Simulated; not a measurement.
Stretching the N5–H6 bond in AlH6N (SMILES N.[AlH3]) (multiplicity 1 held, fragments rigid). Energies count from the point at 1.016 Å.
Geometry at that point (charge 0, multiplicity 1):
```xyz
8

Al    -0.646    -0.109     0.477
H      0.067    -0.815     1.718
H     -1.093     1.414     0.653
H     -1.525    -1.027    -0.489
N      1.008     0.169    -0.743
H      0.747     0.623    -1.614
H      1.445    -0.719    -0.973
H      1.705     0.750    -0.286
```

Signs of static correlation in cc-pV(T+d)Z, with CASSCF(2,2), from runs.

```csv
R (Å),T1 of restricted CCSD,⟨S²⟩ of UHF,largest double amplitude of restricted CCSD,weight of the CASSCF reference in MRCISD,CASSCF natural occupations
0.813,0.008,0.000,0.028,0.904,1.99 0.01
0.914,0.008,0.000,0.028,0.903,1.99 0.01
1.016,0.008,0.000,0.029,0.902,1.98 0.02
1.118,0.008,0.000,0.029,0.902,1.97 0.03
1.219,0.008,0.000,0.029,0.901,1.96 0.04
1.372,0.009,0.000,0.034,0.901,1.94 0.06
1.524,0.010,___,0.082,0.900,1.90 0.10
1.778,0.013,0.622,0.138,0.900,1.81 0.19
2.032,0.018,0.844,0.157,0.901,1.67 0.33
2.337,0.025,0.948,0.275,0.901,1.48 0.52
2.743,___,0.994,0.318,0.901,1.27 0.73
3.251,0.044,1.008,0.591,0.902,1.12 0.88
```

Q: Some entries are withheld; supply them.

A: 
- 1.524, ⟨S²⟩ of UHF: 0.074
- 2.743, T1 of restricted CCSD: 0.035

Doubts at one or more of the structures used: a restricted determinant that unrestricted orbitals would lower (R-CCSD(T)/cc-pV(T+d)Z); other coupled-cluster roots lie near (R-CCSD(T)/cc-pV(T+d)Z); a spin-contaminated determinant (U-CCSD(T)/cc-pV(T+d)Z); T1 above 0.05 (U-CCSD(T)/cc-pV(T+d)Z).
